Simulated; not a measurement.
P6+, configuration 1s1 2s2 2p6 (not the ground configuration).

Method: Dirac Kohn-Sham, BLYP, spin-unpolarised, spherical densities, finite nucleus; Fermi nuclear charge, rms radius 3.1889 fm; computed with a radial shooting solver on a logarithmic mesh with Libxc functionals.

Energy parts (eV):
total: -6878.044
kinetic: 6902.232
electron-nucleus: -15833.353
Hartree: 2509.920
exchange-correlation: -456.843

Orbitals (lengths in bohr, moments of r in powers of bohr; r(90%) holds 90 % of the orbital's charge):
orbital	occ.	eigenvalue (eV)	r(90%)	<r^2>	<r^4>
1s1/2	1	-2344.840	0.181	0.01383	0.0004906
2s1/2	2	-302.9218	0.761	0.2817	0.1417
2p1/2	2	-259.0549	0.723	0.2362	0.1176
2p3/2	4	-257.8374	0.726	0.2383	0.1195

The highest occupied level is 2p3/2 at -257.84 eV. Summed over all electrons, <r^2> = 2.003 bohr^2, which gives a Langevin (diamagnetic) susceptibility term of -1.59 x 10^-6 cm^3/mol. The density falls to 0.001 e/bohr^3 at r = 1.53 bohr.

Run time: the run behind this took 0.06 s on one thread (processor not recorded).
